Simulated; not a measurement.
Values are calculated unless marked as measured or tabulated.
Charge is removed step by step from the 7s1/2 level of Fl, starting from [Rn] 5f14 6d10 7s2 7p2. Level of theory: Dirac Kohn-Sham, PBE, spin-unpolarised, spherical densities, point nucleus; open shells fill j = l - 1/2 first (a radial shooting solver on a logarithmic mesh with Libxc functionals).

removed (e)  E - E(0) (eV)  eigenvalue (eV)  E minus straight line (eV)
0                    0.000          -13.468                       0.000
0.25                 3.635          -15.621                      -0.835
0.5                  7.816          -17.841                      -1.123
0.75                12.560          -20.117                      -0.849
1                   17.879          -22.444                       0.000

Removing the whole electron costs 17.879 eV by Delta-SCF, against 13.468 eV from minus the eigenvalue at the starting occupation. Slater's transition state (half an electron removed) gives 17.841 eV. Integrating minus the eigenvalue over the occupation (Janak's theorem) gives 17.879 eV. The mean slope of the eigenvalue, de/dn, is 8.98 eV per electron.

Cost: 5 timed runs behind this needed 0.26 to 0.27 s of wall time each (median 0.27 s), on one thread (processor not recorded).
